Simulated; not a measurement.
An input meant for Se(GeH3)2 (Ge₂H₆Se) (charge 0, triplet).

```yaml
crystal:
  periodic: [false, false, false]
  atoms:
    - {symbol: Se, position_ang: [0.021655, -0.032318, -1.619525]}
    - {symbol: Ge, position_ang: [1.745126, 0.005251, -0.012632]}
    - {symbol: H, position_ang: [3.056446, 0.050911, -0.811176]}
    - {symbol: H, position_ang: [1.685494, -1.261473, 0.861122]}
    - {symbol: H, position_ang: [1.610018, 1.252865, 0.880427]}
    - {symbol: Ge, position_ang: [-1.744075, -0.006661, -0.059139]}
    - {symbol: H, position_ang: [-3.033872, -0.091121, -0.889857]}
    - {symbol: H, position_ang: [-1.710907, 1.296975, 0.760417]}
    - {symbol: H, position_ang: [-1.629885, -1.214430, 0.890363]}
basis:
  gaussian: {orbitals: "6-31G*", final_grid: {core_spheres: 1, valence_spheres: 1, degree: 3}}
magnetization: {spin_polarized: true, initial_magnetization: 2}
hamiltonian: {xc: {name: r2SCAN}}
scf: {omitted_lower_state_checks: [starts]}
```

```sh
$ dft run in.yaml --threads 4 --pin off --events-out ev --progress --plain --max-ram 3916MiB
```

Shortened log:

```
Functional definition: r2SCAN
1366 factors; their error is unknown
mean field evaluation 1: about -178454.7025 eV, gradient 1.5e1 eV
mean field evaluation 2: about -178454.6786 eV, gradient 1.5e1 eV
mean field evaluation 4: about -178455.5821 eV, gradient 1.3e0 eV
mean field evaluation 8: about -178410.4974 eV, gradient 3.4e2 eV
mean field evaluation 16: about -178542.0350 eV, gradient 2.2e2 eV
mean field evaluation 32: about -178719.2347 eV, gradient 1.1e1 eV
a density is far from that of the atoms, so the factors are made again for it
1335 factors; integrals over basis functions are off by at most 1.5e-4 eV
mean field evaluation 64: about -178455.5444 eV, gradient 1.7e-1 eV
mean field evaluation 96: about -178719.4951 eV, gradient 1.8e-3 eV
mean field -178719.49510904 eV, -6567.8203048324 hartree, gradient 2.9e-6 eV, S^2 7.056900; 0 other end points of the search recorded, 0 dependent functions left out
reference -178719.49516163 eV, -6567.8203067650 hartree; 53, 51 occupied and 64, 66 virtual orbitals, 1335 factors
Total energy: -178719.49516163 eV, -6567.8203067650 hartree
Checks for a lower state left out: starts
```

In this input the integration grid is far too coarse. The calculation finished and met its thresholds. The result belongs to that input, not to the species as meant.

The 6-31G sets use Cartesian d functions. The charge 0 triplet is spin-contaminated (final ⟨S²⟩ up to 7.06, 2.00 for a pure state).

The run behind this (9 atoms in its input) took 22 s of wall time on 4 threads of Arm Neoverse N1. The host was shared, and the program was a development build.
